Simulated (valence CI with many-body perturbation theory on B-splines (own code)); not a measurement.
Bh⁹²⁺: electric-dipole lines

Level of theory: relativistic CI+MBPT: five valence electrons over a frozen Dirac-Fock core [Ne], radial functions for each j: 11 s, 11 p, 10 d, 8 f, 5 g, 2 h, with the one-electron correlation potential Σ1 (screened to all orders), the two-electron term Σ2, the three-electron term Σ3, Breit, model QED; selected single and double excitations, second order for the rest, scaled by the run's own slope (own B-spline code, finite nucleus).

The last digits are not significant, and no measured levels were compared; by estimate large intervals hold to a few tenths of a per cent, small ones and those within an open d or f shell to about a per cent. Among the levels kept, up to 3900 cm⁻¹ of a level comes from second order outside the variational space, and about a tenth of that is noise between levels of different J, which matters for small intervals.

Lines 1 to 50 of 567 in falling wavelength, among levels below 48455 × 10³ cm⁻¹, chosen from the strongest by gf and those to the six lowest levels. Wavelengths and rates use the calculated energies. Electric multipoles are in the length gauge, E1 and E2 with the static RPA response of the core. Weak lines are less certain than strong ones. Lines between different terms over intervals too small for the method are left out, as are lines whose strength nearly cancels. The highest levels of a list are the least certain.

Levels are named by their leading jj configuration (3d3/2^4 stands for four electrons in 3d with j = 3/2), which in mixed levels can hold well under half, so a name can repeat and another be missing. Letters in brackets count levels of one name in rising energy.

| λ vac (Å) | Upper | Lower | A (s⁻¹) | S (a.u.) with core polarisation | S without |
| --- | --- | --- | --- | --- | --- |
| 90.41 | (3s^2 3p1/2^2 4p1/2) J=1/2 | (3s^2 3p1/2^2 4s) J=1/2 | 3.61e+10 | 2.63e-02 | 2.64e-02 |
| 47.12 | (3s 3p1/2^2 3d3/2 3d5/2) J=9/2 | (3s^2 3p1/2 3d3/2 3d5/2) J=7/2 [b] | 2.58e+10 | 1.33e-02 | 1.35e-02 |
| 44.13 | (3s 3p1/2 3p3/2^2 3d3/2) J=9/2 | (3s^2 3p3/2^2 3d3/2) J=7/2 | 3.40e+10 | 1.44e-02 | 1.46e-02 |
| 42.90 | (3s 3p1/2 3p3/2 3d3/2^2) J=7/2 [b] | (3s^2 3p3/2 3d3/2^2) J=7/2 | 3.30e+10 | 1.03e-02 | 1.04e-02 |
| 40.75 | (3s 3p1/2^2 3p3/2 3d5/2) J=9/2 | (3s^2 3p1/2 3p3/2 3d5/2) J=9/2 | 3.17e+10 | 1.06e-02 | 1.07e-02 |
| 40.42 | (3s 3p1/2 3p3/2^2 3d5/2) J=11/2 | (3s^2 3p3/2^2 3d5/2) J=9/2 | 5.50e+10 | 2.15e-02 | 2.18e-02 |
| 40.33 | (3s 3p1/2^2 3p3/2^2) J=5/2 | (3s^2 3p1/2 3p3/2^2) J=5/2 | 2.59e+10 | 5.03e-03 | 5.09e-03 |
| 39.84 | (3s 3p1/2 3p3/2^2 3d5/2) J=9/2 [b] | (3s^2 3p3/2^2 3d5/2) J=7/2 | 5.55e+10 | 1.73e-02 | 1.75e-02 |
| 39.82 | (3s^2 3p1/2 3p3/2 3d3/2) J=3/2 [a] | (3s^2 3p1/2 3p3/2^2) J=1/2 | 6.35e+08 | 7.91e-05 | 7.99e-05 |
| 39.43 | (3s 3p1/2 3p3/2^2 3d5/2) J=7/2 [e] | (3s^2 3p3/2^2 3d5/2) J=5/2 [b] | 4.80e+10 | 1.16e-02 | 1.17e-02 |
| 39.18 | (3s 3p1/2^2 3d5/2^2) J=9/2 | (3s^2 3p1/2 3d5/2^2) J=9/2 | 4.70e+10 | 1.39e-02 | 1.41e-02 |
| 39.16 | (3s 3p1/2 3p3/2^3) J=5/2 | (3s^2 3p3/2^3) J=3/2 | 5.44e+10 | 9.67e-03 | 9.79e-03 |
| 38.77 | (3p1/2^2 3p3/2^2 3d3/2) J=7/2 | (3s 3p1/2 3p3/2^2 3d3/2) J=7/2 [c] | 4.10e+10 | 9.44e-03 | 9.56e-03 |
| 38.47 | (3s 3p1/2^2 3p3/2 3d5/2) J=9/2 | (3s^2 3p1/2 3p3/2 3d5/2) J=7/2 [a] | 6.81e+10 | 1.91e-02 | 1.93e-02 |
| 38.36 | (3s 3p1/2^2 3d5/2^2) J=9/2 | (3s^2 3p1/2 3d5/2^2) J=7/2 | 8.71e+10 | 2.43e-02 | 2.45e-02 |
| 38.36 | (3s 3p1/2^2 3p3/2^2) J=5/2 | (3s^2 3p1/2 3p3/2^2) J=3/2 | 4.90e+10 | 8.19e-03 | 8.29e-03 |
| 38.21 | (3s^2 3p1/2 3p3/2 3d3/2) J=1/2 [a] | (3s^2 3p1/2 3p3/2^2) J=1/2 | 2.94e+10 | 1.62e-03 | 1.64e-03 |
| 38.06 | (3s 3p1/2^2 3d5/2^2) J=5/2 | (3s^2 3p1/2 3d5/2^2) J=5/2 | 6.31e+10 | 1.03e-02 | 1.04e-02 |
| 37.85 | (3s 3p1/2^2 3p3/2 3d3/2) J=7/2 | (3s^2 3p1/2 3p3/2 3d3/2) J=7/2 | 4.69e+10 | 1.00e-02 | 1.01e-02 |
| 37.66 | (3s 3p1/2^2 3d3/2 3d5/2) J=7/2 [a] | (3s^2 3p1/2 3d3/2 3d5/2) J=7/2 [a] | 5.92e+10 | 1.25e-02 | 1.26e-02 |
| 37.62 | (3s 3p1/2^2 3d5/2^2) J=5/2 | (3s^2 3p1/2 3d5/2^2) J=3/2 | 7.57e+10 | 1.19e-02 | 1.21e-02 |
| 37.62 | (3s 3p1/2^2 3p3/2 3d5/2) J=5/2 | (3s^2 3p1/2 3p3/2 3d5/2) J=3/2 [a] | 6.45e+10 | 1.02e-02 | 1.03e-02 |
| 37.45 | (3s 3p1/2^2 3d3/2 3d5/2) J=7/2 [a] | (3s^2 3p1/2 3d3/2 3d5/2) J=5/2 [a] | 5.85e+10 | 1.21e-02 | 1.23e-02 |
| 37.25 | (3s^2 3p1/2 3p3/2 3d3/2) J=1/2 [b] | (3s^2 3p1/2 3p3/2^2) J=1/2 | 7.81e+10 | 3.99e-03 | 4.03e-03 |
| 37.09 | (3s 3p1/2 3p3/2^2 3d3/2) J=7/2 [c] | (3s^2 3p3/2^2 3d3/2) J=7/2 | 6.53e+10 | 1.31e-02 | 1.33e-02 |
| 37.04 | (3s^2 3p1/2 3p3/2 3d3/2) J=3/2 [b] | (3s^2 3p1/2 3p3/2^2) J=1/2 | 8.06e+09 | 8.08e-04 | 8.15e-04 |
| 36.81 | (3s 3p1/2^2 3d3/2 3d5/2) J=9/2 | (3s^2 3p1/2 3d3/2 3d5/2) J=9/2 | 6.01e+10 | 1.48e-02 | 1.50e-02 |
| 36.74 | (3s^2 3p1/2 3p3/2 3d3/2) J=3/2 [a] | (3s^2 3p1/2 3p3/2^2) J=5/2 | 3.42e+10 | 3.35e-03 | 3.39e-03 |
| 36.23 | (3s 3p1/2^2 3d3/2^2) J=3/2 | (3s^2 3p1/2 3d3/2^2) J=5/2 | 1.20e+11 | 1.12e-02 | 1.14e-02 |
| 35.95 | (3s 3p1/2 3p3/2^2 3d5/2) J=7/2 [b] | (3s^2 3p3/2^2 3d5/2) J=7/2 | 5.18e+10 | 9.51e-03 | 9.63e-03 |
| 35.78 | (3s 3p1/2^2 3d5/2^2) J=3/2 | (3s^2 3p1/2 3d5/2^2) J=5/2 | 1.18e+11 | 1.06e-02 | 1.08e-02 |
| 35.60 | (3s^2 3p1/2 3p3/2 3d3/2) J=5/2 [a] | (3s^2 3p1/2 3p3/2^2) J=5/2 | 2.55e+10 | 3.40e-03 | 3.44e-03 |
| 35.31 | (3s^2 3p1/2 3d3/2^2) J=5/2 | (3s^2 3p1/2 3p3/2 3d3/2) J=7/2 | 8.67e+10 | 1.13e-02 | 1.14e-02 |
| 35.26 | (3s 3p1/2^2 3d3/2 3d5/2) J=7/2 [b] | (3s^2 3p1/2 3d3/2 3d5/2) J=9/2 | 1.07e+11 | 1.85e-02 | 1.87e-02 |
| 35.23 | (3s^2 3p1/2 3d3/2 3d5/2) J=5/2 [b] | (3s^2 3p1/2 3p3/2 3d5/2) J=7/2 [b] | 9.49e+10 | 1.23e-02 | 1.24e-02 |
| 35.18 | (3s 3p1/2^2 3d5/2^2) J=7/2 | (3s^2 3p1/2 3d5/2^2) J=9/2 | 1.15e+11 | 1.98e-02 | 2.00e-02 |
| 35.11 | (3s 3p1/2 3p3/2^2 3d5/2) J=9/2 [c] | (3s^2 3p3/2^2 3d5/2) J=9/2 | 6.84e+10 | 1.46e-02 | 1.48e-02 |
| 35.09 | (3s^2 3p1/2 3p3/2 3d3/2) J=3/2 [a] | (3s^2 3p1/2 3p3/2^2) J=3/2 | 4.26e+10 | 3.63e-03 | 3.67e-03 |
| 34.78 | (3s 3p1/2 3p3/2^2 3d5/2) J=7/2 [c] | (3s^2 3p3/2^2 3d5/2) J=9/2 | 7.13e+10 | 1.18e-02 | 1.20e-02 |
| 34.56 | (3p1/2^2 3p3/2^2 3d3/2) J=5/2 | (3s 3p1/2 3p3/2^2 3d3/2) J=7/2 [b] | 7.76e+10 | 9.49e-03 | 9.60e-03 |
| 34.36 | (3s^2 3p1/2 3p3/2 3d3/2) J=3/2 [b] | (3s^2 3p1/2 3p3/2^2) J=5/2 | 9.32e+10 | 7.47e-03 | 7.55e-03 |
| 34.19 | (3s 3p1/2 3p3/2^2 3d5/2) J=5/2 [c] | (3s^2 3p3/2^2 3d5/2) J=7/2 | 6.86e+10 | 8.12e-03 | 8.21e-03 |
| 34.10 | (3s 3p1/2 3p3/2^2 3d3/2) J=5/2 [e] | (3s^2 3p3/2^2 3d3/2) J=7/2 | 9.41e+10 | 1.10e-02 | 1.12e-02 |
| 34.09 | (3s 3p1/2^2 3p3/2 3d5/2) J=7/2 [b] | (3s^2 3p1/2 3p3/2 3d5/2) J=9/2 | 9.83e+10 | 1.54e-02 | 1.56e-02 |
| 34.05 | (3s^2 3p1/2 3p3/2 3d3/2) J=5/2 [a] | (3s^2 3p1/2 3p3/2^2) J=3/2 | 2.25e+09 | 2.62e-04 | 2.66e-04 |
| 33.93 | (3s^2 3p1/2 3p3/2 3d3/2) J=7/2 | (3s^2 3p1/2 3p3/2^2) J=5/2 | 7.09e+09 | 1.09e-03 | 1.10e-03 |
| 33.84 | (3s^2 3p1/2 3p3/2 3d3/2) J=1/2 [a] | (3s^2 3p1/2 3p3/2^2) J=3/2 | 1.25e+09 | 4.79e-05 | 4.83e-05 |
| 33.64 | (3s 3p1/2 3p3/2 3d3/2^2) J=5/2 [e] | (3s^2 3p3/2 3d3/2^2) J=7/2 | 8.37e+10 | 9.43e-03 | 9.54e-03 |
| 33.29 | (3s^2 3p1/2^2 3d3/2) J=3/2 | (3s^2 3p1/2^2 3p3/2) J=3/2 | 3.07e+10 | 2.24e-03 | 2.26e-03 |
| 33.22 | (3p1/2^2 3p3/2^2 3d3/2) J=7/2 | (3s 3p1/2 3p3/2^2 3d3/2) J=9/2 | 1.77e+11 | 2.56e-02 | 2.59e-02 |

Cost: the calculation behind this took 2.5 min of wall time on one thread of Arm Neoverse V1. The host was shared with other jobs, which can slow a run.
